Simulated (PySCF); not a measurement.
H₂Ga, charge +3, singlet, geometry from GFN2-xTB of the parent state (such geometries of metal compounds can be far from the true shape) (a state made from the parent by changing its charge); B3LYP/def2-TZVP run with PySCF.

Here is a job for PySCF.
```python
from pyscf import gto, scf, dft

mol = gto.Mole()
mol.atom = '''
    Ga    0.000000    0.000000    0.000000
    H    -0.000000   -0.000000   -1.563554
    H     0.000000    0.000000    1.563554
'''
mol.basis = 'def2-tzvp'
mol.charge = 3
mol.spin = 0
mol.verbose = 4
mol.build()

mf = dft.RKS(mol)
mf.xc = 'b3lyp'
mf.kernel()
```

Output, abridged:

```
PySCF version 2.14.0

[INPUT] verbose = 4
[INPUT] num. atoms = 3
[INPUT] num. electrons = 30
[INPUT] charge = 3
[INPUT] spin (= nelec alpha-beta = 2S) = 0
[INPUT] symmetry False subgroup None
[INPUT] Mole.unit = angstrom
[INPUT] Symbol           X                Y                Z      unit          X                Y                Z       unit  Magmom
[INPUT]  1 Ga     0.000000000000   0.000000000000   0.000000000000 AA    0.000000000000   0.000000000000   0.000000000000 Bohr   0.0
[INPUT]  2 H      0.000000000000   0.000000000000  -1.563554000000 AA    0.000000000000   0.000000000000  -2.954688840968 Bohr   0.0
[INPUT]  3 H      0.000000000000   0.000000000000   1.563554000000 AA    0.000000000000   0.000000000000   2.954688840968 Bohr   0.0

nuclear repulsion = 21.1528195908168
number of shells = 24
number of NR pGTOs = 116
number of NR cGTOs = 60
basis = def2-tzvp
ecp = {}

******** <class 'pyscf.dft.rks.RKS'> ********
method = RKS
initial guess = minao
damping factor = 0
level_shift factor = 0
DIIS = <class 'pyscf.scf.diis.CDIIS'>
diis_start_cycle = 1
diis_space = 8
diis_damp = 0
SCF conv_tol = 1e-09
SCF conv_tol_grad = None
SCF max_cycles = 50
direct_scf = True
direct_scf_tol = 1e-13
XC library pyscf.dft.libxc version 7.1.2
    S. Lehtola, C. Steigemann, M. J. T. Oliveira, and M. A. L. Marques,  SoftwareX 7, 1–5 (2018)
XC functionals = b3lyp
    P. J. Stephens, F. J. Devlin, C. F. Chabalowski, and M. J. Frisch,  J. Phys. Chem. 98, 11623 (1994)
radial grids:
    Treutler-Ahlrichs [JCP 102, 346 (1995); DOI:10.1063/1.469408] (M4) radial grids

becke partition: Becke, JCP 88, 2547 (1988); DOI:10.1063/1.454033
pruning grids: <function nwchem_prune>
grids dens level: 3
symmetrized grids: False
atomic radii adjust function: <function treutler_atomic_radii_adjust>
small_rho_cutoff = 0
Set gradient conv threshold to 3.16228e-05
Initial guess from minao.
tot grids = 40520
init E= -1925.44400085017
  HOMO = -0.448523732264209  LUMO = -0.340283426854431  gap/eV = 2.94537
cycle= 1 E= -1923.83290350917  delta_E= 1.61  |g|= 0.962  |ddm|=  1.3
  HOMO = -1.4349319536319  LUMO = -1.29163100184113  gap/eV = 3.89942
cycle= 2 E= -1923.84710552285  delta_E= -0.0142  |g|= 1.21  |ddm|= 1.29
  HOMO = -1.39163057869938  LUMO = -1.26277606611577  gap/eV = 3.50631
cycle= 3 E= -1923.95214684508  delta_E= -0.105  |g|= 0.0349  |ddm|= 0.479
  HOMO = -1.37194795374018  LUMO = -1.24227626030906  gap/eV = 3.52855
cycle= 4 E= -1923.9522912436  delta_E= -0.000144  |g|= 0.00738  |ddm|= 0.0364
  HOMO = -1.37195745959076  LUMO = -1.24188112092395  gap/eV = 3.53956
cycle= 5 E= -1923.95229569879  delta_E= -4.46e-06  |g|= 0.00012  |ddm|= 0.00448
  HOMO = -1.37195021035323  LUMO = -1.2419081264701  gap/eV = 3.53863
cycle= 6 E= -1923.95229570438  delta_E= -5.58e-09  |g|= 2.9e-05  |ddm|= 0.000287
  HOMO = -1.37195199690045  LUMO = -1.24190723768347  gap/eV = 3.53870
cycle= 7 E= -1923.95229570447  delta_E= -9.55e-11  |g|= 4.39e-07  |ddm|= 2.84e-05
  HOMO = -1.37195202264505  LUMO = -1.24190729762316  gap/eV = 3.53870
Extra cycle  E= -1923.95229570448  delta_E= -2.96e-12  |g|= 3.77e-07  |ddm|= 5.54e-07
converged SCF energy = -1923.95229570448
```
